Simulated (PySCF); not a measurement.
Someone meant to run PySCF with CASSCF(7,6)/def2-SVP on C$_{2}$H$_{3}$N, charge -1, doublet, geometry from GFN2-xTB (a state made from the parent by changing its charge; the spin is typed, not shown lowest) (a gas-phase anion, which may not be bound at this level).

Input for PySCF:
```python
from pyscf import gto, scf, mcscf
import numpy

mol = gto.Mole()
mol.atom = '''
    C    -1.14770248    0.01610211    0.00827962
    C     0.34697695   -0.39834008    0.10833190
    N     1.34763062    0.28448326   -0.09518231
    H    -1.65597133   -0.62478807   -0.72557629
    H    -1.63693707   -0.14461430    0.97907400
    H    -1.33615273    1.07144737   -0.28689065
'''
mol.basis = 'def2-svp'
mol.charge = -1
mol.spin = 1
mol.verbose = 4
mol.build()

mf = scf.ROHF(mol)
mf.kernel()
mc = mcscf.CASSCF(mf, 58, 7)
mc.fix_spin_(ss=0.75)
mc.kernel()
occ = numpy.linalg.eigvalsh(mc.fcisolver.make_rdm1(mc.ci, mc.ncas, mc.nelecas))[::-1]
ss = mc.fcisolver.spin_square(mc.ci, mc.ncas, mc.nelecas)[0]
print('natural occupations', occ.round(4), ' <S^2>', round(ss, 4))
```

What the program printed (banner, timings and long lists left out):

```
diis_space = 8
diis_damp = 0
SCF conv_tol = 1e-09
SCF conv_tol_grad = None
SCF max_cycles = 50
direct_scf = True
direct_scf_tol = 1e-13
num. doubly occ = 11  num. singly occ = 1
Set gradient conv threshold to 3.16228e-05
init E= -131.759490068678
  HOMO = -0.031617103377291  LUMO = 0.087718986926685  gap/eV = 3.24730
cycle= 1 E= -131.636851521424  delta_E= 0.123  |g|= 0.47  |ddm|= 2.27
  HOMO = 0.256491706051416  LUMO = 0.345335442432531  gap/eV = 2.41756
cycle= 2 E= -131.655572630931  delta_E= -0.0187  |g|= 0.464  |ddm|= 2.72
  HOMO = 0.214222962801072  LUMO = 0.369148967111928  gap/eV = 4.21575
cycle= 3 E= -131.713331785771  delta_E= -0.0578  |g|= 0.0576  |ddm|= 2.02
  HOMO = 0.207716189053559  LUMO = 0.369429204302174  gap/eV = 4.40044
cycle= 4 E= -131.715638283511  delta_E= -0.00231  |g|= 0.0248  |ddm|= 0.432
  HOMO = 0.214550178385763  LUMO = 0.367853931188249  gap/eV = 4.17161
cycle= 5 E= -131.715985773929  delta_E= -0.000347  |g|= 0.0106  |ddm|= 0.0553
  HOMO = 0.213462463469846  LUMO = 0.36752619287291  gap/eV = 4.19229
cycle= 6 E= -131.716159120828  delta_E= -0.000173  |g|= 0.00691  |ddm|= 0.0945
  HOMO = 0.213494308445318  LUMO = 0.367566009987399  gap/eV = 4.19250
cycle= 7 E= -131.716239202752  delta_E= -8.01e-05  |g|= 0.00444  |ddm|= 0.0436
  HOMO = 0.21347262866966  LUMO = 0.367661119556665  gap/eV = 4.19568
cycle= 8 E= -131.716293286976  delta_E= -5.41e-05  |g|= 0.00285  |ddm|= 0.0297
  HOMO = 0.213305544165859  LUMO = 0.367572660828177  gap/eV = 4.19782
cycle= 9 E= -131.716335716294  delta_E= -4.24e-05  |g|= 0.000998  |ddm|= 0.0397
  HOMO = 0.213188782952255  LUMO = 0.367599442017048  gap/eV = 4.20173
cycle= 10 E= -131.71634125444  delta_E= -5.54e-06  |g|= 0.000238  |ddm|= 0.0162
  HOMO = 0.21314336365935  LUMO = 0.367569651571925  gap/eV = 4.20215
cycle= 11 E= -131.716341363491  delta_E= -1.09e-07  |g|= 5.83e-05  |ddm|= 0.00238
  HOMO = 0.213169832416135  LUMO = 0.367565090052714  gap/eV = 4.20131
cycle= 12 E= -131.716341373697  delta_E= -1.02e-08  |g|= 1.46e-05  |ddm|= 0.00079
  HOMO = 0.213165394124541  LUMO = 0.367565203687104  gap/eV = 4.20143
cycle= 13 E= -131.716341373853  delta_E= -1.56e-10  |g|= 8.93e-06  |ddm|= 0.000266
  HOMO = 0.21316582632781  LUMO = 0.367564554712185  gap/eV = 4.20140
Extra cycle  E= -131.716341373894  delta_E= -4.06e-11  |g|= 5.63e-06  |ddm|= 4.15e-05
converged SCF energy = -131.716341373894
Traceback (most recent call last):
  File "input.py", line 23, in <module>
  File "site-packages/pyscf/mcscf/mc1step.py", line 870, in kernel
  File "site-packages/pyscf/mcscf/casci.py", line 878, in check_sanity
AssertionError
```

Q: Find the mistake and give the fix.

A: The active space reaches past the basis. The run stops with an error: `AssertionError`. Mend: 6 orbitals.
```diff
 mf.kernel()
-mc = mcscf.CASSCF(mf, 58, 7)
+mc = mcscf.CASSCF(mf, 6, 7)
 mc.fix_spin_(ss=0.75)
```
The mended run converges to -131.78481 Eh.
